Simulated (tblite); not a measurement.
A geometry optimisation, step by step.

C9H9PS.
SMILES with atom numbers: `[CH3:1][P@:2]1(=[S:3])[CH:4]=[CH:5][c:6]2[cH:7][cH:8][cH:9][cH:10][c:11]21` (hydrogens: H12, H13, H14 on C1; H15 on C4; H16 on C5; H17 on C7; H18 on C8; H19 on C9; H20 on C10)

Computed with GFN2-xTB (tblite), gas phase: L-BFGS steps from a force-field or distance-geometry start until the largest atomic force falls under 0.01 eV/Å. 10 of its 65 geometries are shown.

Step 0: E = -804.3874 eV, largest atomic force 14.105 eV/Å
```
atom  x, y, z in Å  |  force x, y, z in eV/Å
C1     -2.524   -0.151   -1.300   -2.360  -0.256  -2.041
P2     -1.594   -0.470    0.149    3.137   9.513  -3.953
S3     -1.924   -1.974    0.929   -3.244 -12.291   6.112
C4     -1.592    0.851    1.362   -1.537   0.526  -0.527
C5     -0.360    1.264    1.563    0.576   1.804   1.452
C6      0.634    0.612    0.788    2.862   0.546  -0.001
C7      2.027    0.837    0.761   -0.586   0.160   0.458
C8      2.836    0.084   -0.057    0.868   0.000  -0.161
C9      2.361   -0.914   -0.892   -1.031   0.507   0.757
C10     0.987   -1.132   -0.866    0.499  -0.661  -0.730
C11     0.188   -0.380   -0.048   -0.732   0.261  -1.116
H12    -3.609   -0.006   -0.996    1.024   0.029  -0.152
H13    -2.218    0.668   -1.938    0.116   0.243   0.036
H14    -2.560   -1.090   -1.925    0.271   0.661   0.566
H15    -2.474    1.226    1.861    0.014  -0.101  -0.015
H16    -0.152    2.084    2.285    0.205  -0.798  -0.517
H17     2.498    1.587    1.380   -0.190   0.081   0.090
H18     3.906    0.283   -0.046   -0.183   0.004  -0.002
H19     3.018   -1.469   -1.512    0.299  -0.363  -0.366
H20     0.547   -1.900   -1.500   -0.007   0.135   0.110
```

Step 7: E = -806.0624 eV, largest atomic force 0.300 eV/Å
```
atom  x, y, z in Å  |  force x, y, z in eV/Å
C1     -2.578   -0.154   -1.345   -0.017  -0.078   0.095
P2     -1.604   -0.512    0.185   -0.021  -0.066   0.055
S3     -2.028   -2.213    1.037   -0.125   0.152  -0.093
C4     -1.605    0.914    1.312    0.217  -0.113   0.075
C5     -0.343    1.304    1.566   -0.119  -0.060  -0.169
C6      0.688    0.641    0.770   -0.038   0.062  -0.096
C7      2.061    0.852    0.783   -0.088   0.059  -0.065
C8      2.872    0.093   -0.052   -0.009   0.041   0.034
C9      2.350   -0.899   -0.871   -0.010   0.130   0.009
C10     0.980   -1.126   -0.892    0.039   0.070  -0.047
C11     0.171   -0.326   -0.111   -0.012  -0.085   0.110
H12    -3.606    0.016   -1.014    0.056   0.002  -0.092
H13    -2.223    0.689   -1.943    0.045  -0.136   0.264
H14    -2.548   -1.077   -1.931   -0.029   0.107  -0.013
H15    -2.483    1.228    1.856    0.057   0.049  -0.086
H16    -0.098    2.065    2.297    0.084  -0.096  -0.110
H17     2.498    1.614    1.415   -0.051  -0.078   0.015
H18     3.935    0.283   -0.053    0.021  -0.053   0.000
H19     3.010   -1.477   -1.505   -0.056   0.004   0.088
H20     0.545   -1.904   -1.507    0.055   0.088   0.026
```

Step 14: E = -806.1033 eV, largest atomic force 0.106 eV/Å
```
atom  x, y, z in Å  |  force x, y, z in eV/Å
C1     -2.582   -0.171   -1.321    0.065   0.012   0.070
P2     -1.614   -0.542    0.202   -0.038  -0.008   0.047
S3     -2.107   -2.225    1.039   -0.024   0.022   0.008
C4     -1.594    0.891    1.318   -0.013   0.016  -0.030
C5     -0.337    1.301    1.538   -0.026   0.003   0.025
C6      0.686    0.645    0.741   -0.071  -0.031   0.001
C7      2.054    0.873    0.763   -0.046  -0.029   0.041
C8      2.877    0.113   -0.054   -0.009  -0.028   0.010
C9      2.350   -0.871   -0.877    0.037  -0.020   0.012
C10     0.985   -1.112   -0.903   -0.004  -0.019  -0.064
C11     0.164   -0.340   -0.113   -0.041  -0.028   0.010
H12    -3.616    0.016   -1.024    0.097  -0.002  -0.023
H13    -2.173    0.685   -1.857   -0.036  -0.031   0.027
H14    -2.553   -1.069   -1.943    0.011   0.102   0.027
H15    -2.471    1.244    1.836    0.028  -0.026   0.011
H16    -0.061    2.056    2.259   -0.025   0.052  -0.038
H17     2.473    1.611    1.432   -0.015   0.026  -0.045
H18     3.944    0.271   -0.037    0.025   0.032   0.008
H19     3.006   -1.474   -1.483    0.067  -0.001  -0.056
H20     0.565   -1.890   -1.521    0.019  -0.043  -0.042
```

Step 21: E = -806.1158 eV, largest atomic force 0.076 eV/Å
```
atom  x, y, z in Å  |  force x, y, z in eV/Å
C1     -2.561   -0.163   -1.295   -0.019   0.029  -0.052
P2     -1.617   -0.563    0.226   -0.064  -0.015  -0.033
S3     -2.164   -2.229    1.059    0.007  -0.024   0.037
C4     -1.598    0.887    1.320   -0.031  -0.060   0.002
C5     -0.342    1.300    1.525   -0.004   0.018  -0.003
C6      0.673    0.623    0.734   -0.015   0.017   0.019
C7      2.037    0.862    0.759    0.005   0.027   0.009
C8      2.872    0.106   -0.049    0.010   0.026  -0.013
C9      2.359   -0.872   -0.884   -0.003  -0.019   0.000
C10     0.993   -1.121   -0.920   -0.021  -0.041   0.061
C11     0.161   -0.373   -0.113   -0.019  -0.021   0.036
H12    -3.599    0.022   -1.015    0.020   0.020   0.028
H13    -2.145    0.701   -1.808    0.001   0.034   0.001
H14    -2.534   -1.040   -1.943    0.040   0.007   0.000
H15    -2.472    1.243    1.843    0.026  -0.026  -0.027
H16    -0.065    2.084    2.215    0.004  -0.002  -0.030
H17     2.442    1.620    1.410    0.029   0.044   0.028
H18     3.936    0.283   -0.020    0.052  -0.008  -0.016
H19     3.029   -1.458   -1.494   -0.008  -0.003  -0.039
H20     0.590   -1.899   -1.552   -0.010  -0.003  -0.008
```

Step 28: E = -806.1201 eV, largest atomic force 0.055 eV/Å
```
atom  x, y, z in Å  |  force x, y, z in eV/Å
C1     -2.551   -0.152   -1.292   -0.010   0.009  -0.026
P2     -1.621   -0.579    0.232    0.011  -0.005  -0.005
S3     -2.183   -2.234    1.074   -0.013  -0.049   0.003
C4     -1.601    0.870    1.321   -0.031   0.015   0.009
C5     -0.348    1.296    1.515    0.041   0.036   0.009
C6      0.671    0.615    0.735    0.009   0.006   0.030
C7      2.034    0.865    0.756    0.016  -0.008  -0.004
C8      2.872    0.110   -0.049   -0.003  -0.029  -0.007
C9      2.359   -0.874   -0.880   -0.016  -0.005  -0.034
C10     0.995   -1.137   -0.908   -0.006   0.005   0.001
C11     0.160   -0.396   -0.097    0.033   0.022  -0.005
H12    -3.588    0.032   -1.009   -0.005  -0.004   0.002
H13    -2.135    0.721   -1.789    0.022   0.017   0.018
H14    -2.516   -1.019   -1.951    0.004   0.005  -0.021
H15    -2.474    1.231    1.839   -0.013  -0.011  -0.004
H16    -0.072    2.097    2.185   -0.013  -0.002   0.009
H17     2.436    1.633    1.402   -0.009   0.001  -0.013
H18     3.938    0.284   -0.025   -0.015   0.021  -0.016
H19     3.024   -1.447   -1.509    0.000   0.002   0.015
H20     0.594   -1.905   -1.554    0.000  -0.027   0.040
```

Step 36: E = -806.1240 eV, largest atomic force 0.054 eV/Å
```
atom  x, y, z in Å  |  force x, y, z in eV/Å
C1     -2.534   -0.140   -1.289    0.001   0.019  -0.006
P2     -1.620   -0.597    0.239    0.012   0.003   0.002
S3     -2.198   -2.253    1.067   -0.010  -0.044  -0.003
C4     -1.603    0.856    1.324   -0.046   0.028   0.001
C5     -0.355    1.300    1.513    0.038  -0.009   0.009
C6      0.670    0.612    0.743    0.001   0.000  -0.006
C7      2.033    0.866    0.752    0.000   0.023  -0.032
C8      2.868    0.113   -0.061   -0.008   0.013  -0.020
C9      2.354   -0.876   -0.886   -0.006  -0.024   0.020
C10     0.993   -1.152   -0.890    0.009  -0.034   0.019
C11     0.163   -0.410   -0.076    0.026   0.015  -0.037
H12    -3.574    0.036   -1.011    0.004   0.003   0.001
H13    -2.108    0.750   -1.746   -0.001   0.015  -0.007
H14    -2.496   -0.980   -1.982    0.032   0.001   0.022
H15    -2.485    1.212    1.828   -0.006   0.023   0.026
H16    -0.089    2.115    2.171   -0.013  -0.038  -0.009
H17     2.437    1.644    1.383   -0.002  -0.014   0.001
H18     3.932    0.299   -0.053   -0.012   0.019  -0.002
H19     3.019   -1.445   -1.520   -0.021   0.010   0.024
H20     0.589   -1.938   -1.510    0.002  -0.008  -0.005
```

Step 43: E = -806.1276 eV, largest atomic force 0.047 eV/Å
```
atom  x, y, z in Å  |  force x, y, z in eV/Å
C1     -2.512   -0.120   -1.282   -0.004   0.003  -0.008
P2     -1.622   -0.611    0.248    0.002  -0.003   0.001
S3     -2.212   -2.280    1.042   -0.001   0.011  -0.013
C4     -1.612    0.846    1.330    0.033  -0.002   0.024
C5     -0.363    1.295    1.509    0.008  -0.002   0.012
C6      0.665    0.612    0.741   -0.018  -0.017  -0.027
C7      2.026    0.877    0.732   -0.021  -0.023   0.035
C8      2.858    0.123   -0.082   -0.010   0.036  -0.005
C9      2.348   -0.887   -0.883    0.016   0.011   0.019
C10     0.990   -1.179   -0.867    0.021   0.007  -0.014
C11     0.161   -0.423   -0.065   -0.010  -0.035  -0.004
H12    -3.557    0.041   -1.016   -0.014   0.003  -0.016
H13    -2.083    0.786   -1.704   -0.007   0.008  -0.009
H14    -2.452   -0.940   -1.996    0.013  -0.006  -0.003
H15    -2.491    1.211    1.835    0.005  -0.012   0.008
H16    -0.104    2.114    2.162    0.022   0.019   0.017
H17     2.435    1.653    1.364   -0.018   0.028  -0.024
H18     3.918    0.330   -0.088   -0.005  -0.017  -0.019
H19     3.014   -1.453   -1.517   -0.015  -0.025   0.015
H20     0.588   -1.982   -1.468    0.000   0.013   0.012
```

Step 50: E = -806.1302 eV, largest atomic force 0.046 eV/Å
```
atom  x, y, z in Å  |  force x, y, z in eV/Å
C1     -2.498   -0.101   -1.281    0.010  -0.011   0.008
P2     -1.626   -0.617    0.254   -0.002  -0.002   0.007
S3     -2.226   -2.298    1.016   -0.007   0.043  -0.015
C4     -1.610    0.834    1.347    0.020  -0.009  -0.002
C5     -0.362    1.289    1.516   -0.035  -0.018  -0.009
C6      0.659    0.605    0.741    0.004   0.009  -0.019
C7      2.017    0.885    0.720   -0.001   0.020  -0.023
C8      2.849    0.136   -0.098    0.009  -0.019   0.013
C9      2.344   -0.894   -0.876   -0.002  -0.011   0.012
C10     0.989   -1.197   -0.850   -0.013   0.009  -0.001
C11     0.157   -0.436   -0.056   -0.021  -0.009   0.029
H12    -3.550    0.044   -1.036   -0.002  -0.010  -0.014
H13    -2.072    0.816   -1.683   -0.002  -0.011   0.007
H14    -2.410   -0.912   -2.004   -0.011   0.011  -0.012
H15    -2.489    1.201    1.851    0.001  -0.011   0.020
H16    -0.098    2.114    2.161    0.006  -0.009   0.008
H17     2.414    1.678    1.335    0.022   0.012  -0.011
H18     3.907    0.351   -0.123    0.005   0.010   0.007
H19     3.007   -1.473   -1.500    0.025  -0.002  -0.005
H20     0.592   -2.013   -1.437   -0.008   0.009  -0.001
```

Step 57: E = -806.1319 eV, largest atomic force 0.034 eV/Å
```
atom  x, y, z in Å  |  force x, y, z in eV/Å
C1     -2.487   -0.090   -1.283    0.010  -0.004   0.012
P2     -1.631   -0.620    0.257    0.012  -0.002   0.000
S3     -2.254   -2.302    0.998   -0.010   0.012   0.009
C4     -1.610    0.824    1.362   -0.003  -0.015  -0.012
C5     -0.364    1.284    1.518   -0.008   0.004   0.002
C6      0.656    0.606    0.735    0.001   0.001   0.018
C7      2.011    0.898    0.701   -0.003  -0.001  -0.006
C8      2.845    0.140   -0.106    0.000   0.006  -0.011
C9      2.343   -0.906   -0.865   -0.011   0.013  -0.018
C10     0.989   -1.211   -0.836   -0.006  -0.003   0.014
C11     0.156   -0.448   -0.044   -0.007   0.028  -0.018
H12    -3.545    0.039   -1.056    0.006   0.002   0.010
H13    -2.063    0.837   -1.662   -0.003   0.008  -0.006
H14    -2.381   -0.886   -2.020    0.011  -0.005  -0.006
H15    -2.486    1.181    1.879    0.018  -0.010  -0.001
H16    -0.093    2.106    2.165   -0.015  -0.003   0.009
H17     2.409    1.707    1.297   -0.007  -0.001  -0.011
H18     3.900    0.368   -0.143    0.010  -0.017   0.010
H19     3.011   -1.487   -1.484   -0.005  -0.009   0.008
H20     0.589   -2.031   -1.416    0.012  -0.005  -0.003
```

Step 64: E = -806.1326 eV, largest atomic force 0.010 eV/Å
```
atom  x, y, z in Å  |  force x, y, z in eV/Å
C1     -2.479   -0.086   -1.284   -0.001   0.002   0.002
P2     -1.632   -0.622    0.257    0.000   0.005   0.003
S3     -2.270   -2.299    0.996    0.001  -0.004   0.006
C4     -1.610    0.818    1.365   -0.008   0.001   0.003
C5     -0.365    1.282    1.520    0.004   0.005   0.002
C6      0.655    0.609    0.733   -0.001   0.005   0.000
C7      2.009    0.905    0.691    0.000   0.004  -0.004
C8      2.843    0.143   -0.112    0.001  -0.002   0.003
C9      2.342   -0.908   -0.864    0.003  -0.005  -0.001
C10     0.988   -1.214   -0.833    0.001   0.000  -0.003
C11     0.155   -0.448   -0.044    0.003   0.002  -0.004
H12    -3.539    0.037   -1.059   -0.004  -0.001   0.002
H13    -2.060    0.847   -1.655    0.004   0.005  -0.003
H14    -2.366   -0.876   -2.026    0.006  -0.003  -0.002
H15    -2.482    1.169    1.891   -0.008  -0.005  -0.003
H16    -0.099    2.101    2.171    0.003  -0.002   0.002
H17     2.407    1.719    1.280   -0.005   0.000   0.004
H18     3.899    0.368   -0.147    0.002  -0.003  -0.002
H19     3.009   -1.496   -1.476    0.002  -0.003  -0.004
H20     0.591   -2.038   -1.407   -0.003  -0.002  -0.001
```

Task: Summarise the path.

Result: The energy falls by 1.7452 eV from step 0 to step 64; nine tenths of that is first reached at step 4. It falls at every step. The largest force goes from 14.105 to 0.010 eV/Å. Among the bonds P2=S3 changes most, from 1.726 to 1.940 Å; the atoms move by 0.181 Å rms after alignment.

Task: Follow the three bonds and two angles with the largest change from start to end.

Result: 
```
step  E above end (eV)  largest force (eV/Å)  P2=S3 (Å)  C1–P2 (Å)  C1–H12 (Å)  S3–P2–C11 (°)  C1–P2–C11 (°)
   0            1.7452                14.105      1.726      1.750       1.136          106.4          115.3
   3            0.2411                 2.882      1.872      1.853       1.082          109.3          113.4
   6            0.0774                 0.320      1.949      1.848       1.094          111.6          111.5
   8            0.0550                 0.285      1.947      1.846       1.090          112.8          110.6
  11            0.0388                 0.180      1.940      1.839       1.089          113.7          110.8
  14            0.0292                 0.106      1.943      1.843       1.093          114.8          110.4
  17            0.0234                 0.095      1.942      1.836       1.089          115.4          109.7
  19            0.0197                 0.095      1.940      1.832       1.089          115.9          109.3
  22            0.0158                 0.066      1.942      1.837       1.091          116.5          108.9
  25            0.0137                 0.045      1.942      1.837       1.090          116.4          108.9
  28            0.0125                 0.055      1.940      1.836       1.090          116.6          108.8
  31            0.0111                 0.054      1.942      1.839       1.090          116.8          108.7
  33            0.0099                 0.057      1.943      1.841       1.090          116.9          108.7
  36            0.0086                 0.054      1.940      1.838       1.090          117.0          108.6
  39            0.0066                 0.050      1.941      1.838       1.090          117.2          108.1
  42            0.0054                 0.047      1.942      1.838       1.090          117.2          107.8
  45            0.0041                 0.058      1.939      1.836       1.090          117.1          107.5
  47            0.0033                 0.039      1.940      1.837       1.090          117.1          107.3
  50            0.0024                 0.046      1.942      1.839       1.090          117.1          107.2
  53            0.0016                 0.036      1.940      1.838       1.090          117.3          106.9
  56            0.0009                 0.037      1.940      1.839       1.090          117.4          106.9
  58            0.0005                 0.027      1.941      1.840       1.090          117.4          106.9
  61            0.0002                 0.022      1.940      1.839       1.090          117.7          106.8
  64            0.0000                 0.010      1.940      1.839       1.090          117.9          106.6
```

The cost below is that of the whole relaxation. Time: 0.67 s wall. Hardware: an Arm Neoverse V1 with one thread, on a shared host.
